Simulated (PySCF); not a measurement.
# A series of derivatives of CS(=O)(=O)c1cccs1

Parent skeleton `[CH3:1][S:2](=[O:3])(=[O:4])[c:5]1[cH:6][cH:7][cH:8][s:9]1`; one hydrogen on atom 8 is replaced by X. Hydrogens on one atom are averaged.

In vacuum, rapidly exchanging positions averaged, a single conformation, relativity neglected. σ from GIAO-PBE0/pcSseg-1; structure optimised with GFN2-xTB; PySCF 2.14.

Scale: TMS for ¹³C (σref 186.93) and ¹H (σref 31.72); CS2 for ³³S (σref 503.73); ¹⁷O (σref 336.08) against H2O (reference shieldings calculated alike).

Parent (X = H): C1 52.6, S2 281.3, O3/O4 222.3, C5 155.0, C6 136.0, C7 130.7, C8 141.8, S9 233.3, H(C1) 2.84 ppm. Effects are Δδ = δ(X) − δ(H), positive for deshielding.

Task: Order these by the shift of C5, most shielded first.
A. X = NH2
B. X = Cl
C. X = OCH3
D. X = F

Result: A (-21.2 ppm), C (-18.9 ppm), D (-13.2 ppm), B (-2.7 ppm).

Task: Order these by the shift of O3/O4, most shielded first.
A. X = NH2
B. X = Cl
C. X = OCH3

Result: A (-4.2 ppm), C (-2.1 ppm), B (-0.1 ppm).

Experimental scales use liquid or dissolved standards, which lie at an offset from isolated H2O (liquid H2O: subtract about 36 ppm).

Cost: 5 timed runs behind this (PBE0/pcSseg-1 NMR shielding; inputs of 15 to 19 atoms) needed 33 s to 3.3 min of wall time each (median 55 s), on one thread of Arm Neoverse V1 or Intel Xeon at 2.5 GHz (where recorded). Some hosts were shared with other jobs, which can slow a run.
